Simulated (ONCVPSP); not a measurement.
## Pseudopotential generation for Eu: ONCV, PBE, scalar-relativistic.

| Property | Result |
| --- | --- |
| Element | Eu (Z = 63) |
| Generator | ONCVPSP 4.0.1 |
| Type | optimised norm-conserving Vanderbilt (ONCV) |
| Functional | PBE |
| Relativity | scalar-relativistic |
| Frozen core | [Kr] 4d10 5s2 |
| Valence charge | 15 |
| Reference configuration | 4f7 5p6 6s2 |
| Partial waves | 6s: rc 3.05 bohr, ncon 4, nbas 9, qcut 1.9 1/bohr, 2 projectors, debl 0.8 Ha; 5p: rc 1.70 bohr, ncon 3, nbas 7, qcut 4.7 1/bohr, 2 projectors, debl 2.2 Ha; d scattering state at 0.32 Ha: rc 2.50 bohr, ncon 5, nbas 9, qcut 4 1/bohr, 1 projector; 4f: rc 1.40 bohr, ncon 4, nbas 9, qcut 12.7 1/bohr, 2 projectors, debl 3.7 Ha |
| Local potential | polynomial inside 0.95 bohr (lpopt 5, dvloc0 3 Ha) |
| Core correction | Teter function, fcfact 5, rcfact 1.75 |

All-electron outer shells of the reference configuration (PBE, scalar-relativistic, ld1.x):

```csv
shell,level (eV),outermost node (bohr),outermost maximum (bohr)
5p,-23.77,0.72,1.41
6s,-3.62,1.67,3.60
4f,-2.72,–,0.60
```

Q: Does this generation succeed?

A: No. ONCVPSP 4.0.1 stopped with "sratom123: lschfb convergence ERROR n,l,iter= 4 3 4": the all-electron bound-state solver failed for one shell.

Run time: the ONCVPSP run behind this lasted 0.05 s of wall time on one thread (processor not recorded).
